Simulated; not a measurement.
C₁₀H₁₈Hf⁺, that is HfCp*H3 with one electron fewer. The state is a doublet with charge 1. Geometry PBE-D4/def2-SVP; atoms count from 1.

```xyz
29

Hf   -1.3303   -1.3565    0.1105
C    -1.0610    1.7340    1.8231
C    -0.3652    0.8780    0.8333
C     0.5841   -0.1653    1.1270
C     1.0636   -0.5633    2.4919
C     1.0924   -0.6296   -0.1340
C     2.1733   -1.6222   -0.3445
C     0.3622    0.0519   -1.2164
C     0.5987   -0.1937   -2.6680
C    -0.5267    0.9727   -0.6248
C    -1.4459    1.9302   -1.3055
H    -0.4889    2.6833    1.9618
H    -1.1290    1.2595    2.8207
H    -2.0726    2.0347    1.4849
H     1.4985   -1.5813    2.5001
H     0.2503   -0.5349    3.2442
H     1.8539    0.1334    2.8452
H     1.9437   -2.3199   -1.1766
H     3.1099   -1.0963   -0.6474
H     2.4042   -2.2034    0.5668
H     0.6047   -1.2756   -2.9131
H     1.5946    0.2016   -2.9662
H    -0.1645    0.2970   -3.2981
H    -1.5056    1.7426   -2.3930
H    -1.0918    2.9738   -1.1562
H    -2.4762    1.8851   -0.8945
H    -0.6865   -3.1061    0.0386
H    -2.1409   -1.0654   -1.5058
H    -2.6487   -1.0642    1.3964
```

In the def2 sets Hf takes a core potential; there is no spin–orbit coupling. Single mean-field runs in def2-TZVP are fitted with def2-universal-jkfit. No other spin state of charge 1 was run.

**Question.** Estimate the Mulliken populations from the PBE0/def2-TZVP orbitals of the program.

**Answer.** 
```
atom  charge (e)  spin (α − β)  d electrons
 Hf1        0.47          0.08         1.97
  C2       -0.35         -0.02            –
  C3        0.04          0.42            –
  C4       -0.11         -0.17            –
  C5       -0.39          0.01            –
  C6        0.04          0.40            –
  C7       -0.35         -0.01            –
  C8        0.03          0.05            –
  C9       -0.36          0.00            –
 C10        0.04          0.02            –
 C11       -0.38          0.00            –
 H12        0.20          0.04            –
 H13        0.17          0.01            –
 H14        0.17          0.01            –
 H15        0.16          0.00            –
 H16        0.17          0.00            –
 H17        0.19         -0.01            –
 H18        0.18          0.02            –
 H19        0.19          0.04            –
 H20        0.16          0.00            –
 H21        0.17          0.00            –
 H22        0.18          0.01            –
 H23        0.16          0.00            –
 H24        0.16          0.00            –
 H25        0.18          0.01            –
 H26        0.17          0.00            –
 H27       -0.12          0.04            –
 H28       -0.07          0.00            –
 H29       -0.12          0.04            –
```
Mulliken values and Mayer orders depend strongly on the basis.

**Question.** Where does the spin sit?

**Answer.** Summed by element: Hf 0.08, C 0.70, H 0.22, of 1 unpaired in all. Largest on single atoms: C3 0.42, C6 0.40, C4 -0.17.

**Question.** And the Mayer bond orders between bonded heavy atoms (over 0.3)?

**Answer.** Hf1–C4 0.34 (2.47 Å); C2–C3 1.05 (1.48 Å); C3–C4 1.16 (1.44 Å); C3–C10 1.01 (1.47 Å); C4–C5 1.03 (1.50 Å); C4–C6 1.19 (1.44 Å); C6–C7 1.05 (1.48 Å); C6–C8 1.00 (1.47 Å); C8–C9 1.02 (1.49 Å); C8–C10 1.35 (1.41 Å); C10–C11 1.01 (1.49 Å).
